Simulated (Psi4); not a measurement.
C$_{4}$H$_{5}$ (SMILES C1=CC[CH-]1), charge -1, singlet, at a GFN2-xTB geometry (a gas-phase anion, which may not be bound at this level); MN15/def2-SVP (Psi4 1.11).

Starting point, a job that works:

Psi4 was given this input:
```
memory 2 GB

molecule mol {
-1 1
C 
C  1 1.395761
C  1 1.395761 2 96.479464
C  2 1.527914 1 88.805565 3 0.000000
H  1 1.097060 2 131.760268 4 179.999999
H  2 1.098212 1 128.609425 5 -44.147771
H  3 1.098212 1 128.609425 5 -44.147770
H  4 1.102800 2 115.510401 6 104.978323
H  4 1.102800 8 107.522020 2 130.972440
}

set {
  basis def2-svp
  reference rks
}

energy('mn15')
print_variables()
```

It converges to -154.96675 Eh.

Edit:
```diff
-energy('mn15')
+enrgy('mn15')
 print_variables()
```

### Question
Predict the outcome of the edited job.

### Answer
The driver's name is misspelt. The program stops before any SCF cycle: `NameError: name 'enrgy' is not defined`.

Edit:
```diff
 C  2 1.527914 1 88.805565 3 0.000000
-H  1 1.097060 2 131.760268 4 179.999999
+H  1 1.097060 1 131.760268 4 179.999999
 H  2 1.098212 1 128.609425 5 -44.147771
```

### Question
Predict the outcome of the edited job.

### Answer
Row 5 names one atom for both the bond and the angle. The program stops before any SCF cycle: `Fatal Error: Atom used multiple times on line`.

Edit:
```diff
 C  2 1.527914 1 88.805565 3 0.000000
-H  1 1.097060 2 131.760268 4 179.999999
+H  1 1.097060 2 2.299651 4 179.999999
 H  2 1.098212 1 128.609425 5 -44.147771
```

### Question
What does the program do after this edit?

### Answer
The angle in row 5 of the Z-matrix is in radians. The run ends without an error, but with the wrong result: -151.25834 Eh against -154.96675 Eh for the correct input (3.71 Eh). Signs: nuclear repulsion 118.66 Eh in place of 106.25 Eh.

Edit:
```diff
   reference rks
+  scf_type conv
 }
```

### Question
What does the program do after this edit?

### Answer
scf_type has a value that isn't offered. The program stops before any SCF cycle: `Fatal Error: CONV is not a valid choice`.
